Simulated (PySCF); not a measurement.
# Correlation energy of Lr+ (lawrencium, charge +1)

[Rn] 5f14 7s2, closed-shell 1S. All numbers are calculated (PySCF 2.14, scalar relativity by spin-free X2C-1e, in cc-pVDZ-X2C). Frozen: [Xe] 4f14 5d10; 24 electrons correlated.

```tsv
level	correlation energy (mhartree)
CCSD	-886.03
(T)	-20.23
CCSD(T)	-906.26
```

Diagnostics: T1 = 0.010, D1 = 0.0429, largest double amplitude 0.050.

Cost of the coupled-cluster step: of the order of 3 core-seconds, for 24 correlated electrons.

Iterations:

```
CC2 = 0
CCSD nocc = 12, nmo = 61
frozen orbitals [0, 1, 2, 3, 4, 5, 6, 7, 8, 9, 10, 11, 12, 13, 14, 15, 16, 17, 18, 19, 20, 21, 22, 23, 24, 25, 26, 27, 28, 29, 30, 31, 32, 33, 34, 35, 36, 37, 38]
max_cycle = 100
direct = 0
conv_tol = 1e-08
conv_tol_normt = 1e-06
diis_space = 8
diis_start_cycle = 0
Init t2, MP2 energy = -37523.0433815653  E_corr(MP2) -1.04707178817284
Init E_corr(CCSD) = -1.04707178817289
cycle = 1  E_corr(CCSD) = -0.834198447181283  dE = 0.212873341  norm(t1,t2) = 0.0712851
cycle = 2  E_corr(CCSD) = -0.898031211337731  dE = -0.0638327642  norm(t1,t2) = 0.0272727
cycle = 3  E_corr(CCSD) = -0.885505997410997  dE = 0.0125252139  norm(t1,t2) = 0.0116938
cycle = 4  E_corr(CCSD) = -0.885000240651577  dE = 0.000505756759  norm(t1,t2) = 0.00385251
cycle = 5  E_corr(CCSD) = -0.886168783750287  dE = -0.0011685431  norm(t1,t2) = 0.000996418
cycle = 6  E_corr(CCSD) = -0.886062314101614  dE = 0.000106469649  norm(t1,t2) = 0.000309036
cycle = 7  E_corr(CCSD) = -0.886017360468029  dE = 4.49536336e-05  norm(t1,t2) = 4.31536e-05
cycle = 8  E_corr(CCSD) = -0.886033051027979  dE = -1.569056e-05  norm(t1,t2) = 9.43141e-06
cycle = 9  E_corr(CCSD) = -0.886033073448841  dE = -2.24208618e-08  norm(t1,t2) = 1.63601e-06
cycle = 10  E_corr(CCSD) = -0.886032742169292  dE = 3.31279549e-07  norm(t1,t2) = 5.11661e-07
cycle = 11  E_corr(CCSD) = -0.886032747783956  dE = -5.61466384e-09  norm(t1,t2) = 1.78537e-07
CCSD converged
E(CCSD) = -37522.88234252488  E_corr = -0.8860327477839557
CCSD(T) correction = -0.0202325608205404
```
